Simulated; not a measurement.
**Ligand exchange: GeH2Br2 + GaH2(CH3) → GeH2(CH3)Br + GaH2Br**

Species: GeH2Br2 `[Br][GeH2][Br]`, singlet; GaH2(CH3), singlet; GeH2(CH3)Br, singlet; GaH2Br `[GaH2][Br]`, singlet. The partners trade Br for CH3: Ge–Br and Ga–CH3 bonds give way to Ge–CH3 and Ga–Br.

Shapes, held fixed at every level: PBE0-D4/def2-TZVP. Programs: an electronic-structure code. Electronic energies: no zero-point or thermal term.

| level | kind | ΔE (kJ/mol) | less CCSD(T)/def2-TZVPP | core time (sum over the molecules) |
| --- | --- | --- | --- | --- |
| BHLYP-D4/def2-TZVPP | global hybrid | -71.5 | 0.0 | 23 s |
| PBE0-D4/def2-TZVPP | global hybrid | -68.2 | +3.3 | 22 s |
| wB97X-V/def2-TZVPP | range-separated hybrid | -69.7 | +1.8 | 58 s |
| B2PLYP/def2-TZVPP | double hybrid | -70.0 | +1.5 | 36 s |
| MP2/def2-TZVPP | perturbation theory | -70.6 | +0.9 | – |
| CCSD(T)/def2-SVP | coupled cluster or CI | -74.8 | -3.3 | 34 s |
| CCSD/def2-TZVPP | coupled cluster or CI | -72.5 | -1.0 | – |
| CCSD(T)/def2-TZVPP | coupled cluster or CI | -71.5 | 0.0 | 7.1 min |

The highest level, CCSD(T)/def2-TZVPP, gives ΔE = -71.5 kJ/mol; the levels span -74.8 to -68.2. The column of differences is taken from that level and isn't an error. No measured value is set beside it here. Relativity is left out for Br, Ga, Ge. Outer-core shells of Br, Ga, Ge are correlated, in sets that cover them unevenly. Core time is wall time times threads, on shared x86 and Arm servers, and rough.

Run times: 27 timed runs behind this (inputs of 4 to 8 atoms) needed 1.2 to 85 s of wall time each (median 2.8 s), on 2 to 4 threads of Arm Neoverse V2 (where recorded). Among them: PBE0-D4/def2-TZVPP single point (4 runs), 1.2 to 2.3 s each; PBE0-D4/def2-TZVP vibrational analysis (3 runs), 30 to 85 s each. This isn't a like-for-like benchmark. Some hosts were shared, so the times are rough. The program was a development build.
